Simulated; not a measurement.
Results of a calculation; reference values are marked as such.
All-electron atom: Rg in [Rn] 5f14 6d(up 5, down 5) 7s1 (a chosen configuration; the ground configuration is not known).

Level of theory: scalar-relativistic Kohn-Sham, PBEsol, spin-polarised, spherical densities, point nucleus; open shells are filled with parallel spins first (spin-orbit coupling, left out, can overturn this in heavy ions) (a radial shooting solver on a logarithmic mesh with Libxc functionals).

Energy parts (Ry):
total: -91827.3782
kinetic: 122770.0699
electron-nucleus: -246032.4750
Hartree: 32760.7097
exchange-correlation: -1325.6828

Orbitals (lengths in bohr, moments of r in powers of bohr; <r^-3> diverges for s and p1/2; r(max) is where P^2 peaks):
| orbital | occ. | eigenvalue (Ry) | r(max) | <r^-3> | <r^4> |
|---|---|---|---|---|---|
| 1s up | 1 | -13883.19 | 0.005328 | - | 6.436e-08 |
| 1s down | 1 | -13883.19 | 0.005328 | - | 6.436e-08 |
| 2s up | 1 | -2814.192 | 0.03466 | - | 7.893e-06 |
| 2s down | 1 | -2814.192 | 0.03466 | - | 7.893e-06 |
| 2p up | 3 | -2110.955 | 0.03225 | 111500 | 9.651e-06 |
| 2p down | 3 | -2110.955 | 0.03225 | 111500 | 9.651e-06 |
| 3s up | 1 | -751.2764 | 0.1004 | - | 0.0002822 |
| 3s down | 1 | -751.2759 | 0.1004 | - | 0.0002822 |
| 3p up | 3 | -563.8714 | 0.1093 | 29230 | 0.0004216 |
| 3p down | 3 | -563.8709 | 0.1093 | 29230 | 0.0004216 |
| 3d up | 5 | -451.3435 | 0.09051 | 2590 | 0.0003396 |
| 3d down | 5 | -451.3431 | 0.09051 | 2590 | 0.0003396 |
| 4s up | 1 | -212.9342 | 0.2229 | - | 0.005291 |
| 4s down | 1 | -212.9335 | 0.2229 | - | 0.005291 |
| 4p up | 3 | -152.4607 | 0.2500 | 8448 | 0.008671 |
| 4p down | 3 | -152.4599 | 0.2500 | 8449 | 0.008671 |
| 4d up | 5 | -109.6460 | 0.2527 | 705.1 | 0.01056 |
| 4d down | 5 | -109.6451 | 0.2527 | 705.1 | 0.01056 |
| 4f up | 7 | -69.57182 | 0.2131 | 165.4 | 0.009669 |
| 4f down | 7 | -69.57100 | 0.2131 | 165.4 | 0.009669 |
| 5s up | 1 | -54.34011 | 0.4448 | - | 0.07720 |
| 5s down | 1 | -54.33911 | 0.4448 | - | 0.07720 |
| 5p up | 3 | -34.31868 | 0.5110 | 2397 | 0.1431 |
| 5p down | 3 | -34.31741 | 0.5109 | 2397 | 0.1431 |
| 5d up | 5 | -18.81484 | 0.5626 | 175.6 | 0.2483 |
| 5d down | 5 | -18.81303 | 0.5626 | 175.7 | 0.2483 |
| 5f up | 7 | -4.62795 | 0.6261 | 29.26 | 0.6585 |
| 5f down | 7 | -4.62576 | 0.6260 | 29.27 | 0.6572 |
| 6s up | 1 | -9.37183 | 0.8867 | - | 1.399 |
| 6s down | 1 | -9.36981 | 0.8868 | - | 1.397 |
| 6p up | 3 | -4.12482 | 1.085 | 459.2 | 3.832 |
| 6p down | 3 | -4.11927 | 1.085 | 460.4 | 3.797 |
| 6d up | 5 | -0.48051 | 1.449 | 16.58 | 33.05 |
| 6d down | 5 | -0.45225 | 1.442 | 16.97 | 32.29 |
| 7s up | 1 | -0.64831 | 2.144 | - | 86.41 |
| 7s down | 0 | -0.60190 | 2.135 | - | 89.28 |

The highest occupied level is 6d down at -6.153 eV. The configuration is held as typed, so some empty levels lie below it. Summed over all electrons, <r^2> = 78.02 bohr^2, which gives a Langevin (diamagnetic) susceptibility term of -61.8 x 10^-6 cm^3/mol.

Timing: the calculation behind this took 0.44 s (wall time) on one thread (processor not recorded).
